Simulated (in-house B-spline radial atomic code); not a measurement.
Spin-orbit splittings of orbital energies (j = l + 1/2 less j = l - 1/2) and ratios of mean radii (lower j over upper j) along the 55-electron series, configuration [Kr] 4d10 4f9. Computed with a radial B-spline atomic code at the basis-set limit: Dirac-Hartree-Fock, average of the configuration, finite nuclei.

For ions that NIST doesn't list, the configuration is carried over from the isoelectronic series.

```tsv
ion	Z	splitting of 3p (eV)	radius ratio of 3p	splitting of 4d (eV)	radius ratio of 4d	splitting of 3d (eV)	radius ratio of 3d
Fr32+	87	672.6	0.89874	35.886	0.97601	139.06	0.96613
Ra33+	88	713.31	0.89604	38.237	0.97554	146.8	0.96532
Ac34+	89	756.17	0.89327	40.704	0.97507	154.88	0.9645
Th35+	90	801.24	0.89045	43.289	0.97458	163.29	0.96367
Pa36+	91	848.69	0.88756	45.996	0.97409	172.05	0.96283
U37+	92	898.54	0.88462	48.83	0.97359	181.16	0.96198
Np38+	93	951.04	0.8816	51.793	0.97308	190.64	0.96111
Pu39+	94	1006.19	0.87852	54.892	0.97256	200.5	0.96024
Am40+	95	1064.21	0.87538	58.128	0.97203	210.75	0.95935
Cm41+	96	1125.27	0.87215	61.507	0.9715	221.4	0.95846
Bk42+	97	1189.44	0.86886	65.034	0.97095	232.46	0.95755
Cf43+	98	1256.91	0.86549	68.712	0.9704	243.93	0.95663
Es44+	99	1327.86	0.86204	72.545	0.96984	255.85	0.95571
Fm45+	100	1402.46	0.85852	76.54	0.96927	268.2	0.95477
Md46+	101	1480.93	0.85491	80.699	0.96869	281.01	0.95381
No47+	102	1563.47	0.85121	85.028	0.9681	294.29	0.95285
Lr48+	103	1650.24	0.84743	89.532	0.96751	308.05	0.95188
Rf49+	104	1741.57	0.84355	94.216	0.9669	322.3	0.95089
Db50+	105	1837.66	0.83958	99.083	0.96629	337.05	0.9499
```

Task: With what power of Z does the column «splitting of 3p (eV)» change over this range?

Result: A fit of the logarithm of its size against log Z from Z = 87 to 105 has slope 5.34. An unscreened hydrogenic electron would give 4 at low Z; screening and relativity both raise the apparent power.

Cost: 19 timed runs behind this took 0.47 to 1.5 s of wall time each (median 0.83 s), on one thread (processor not recorded).
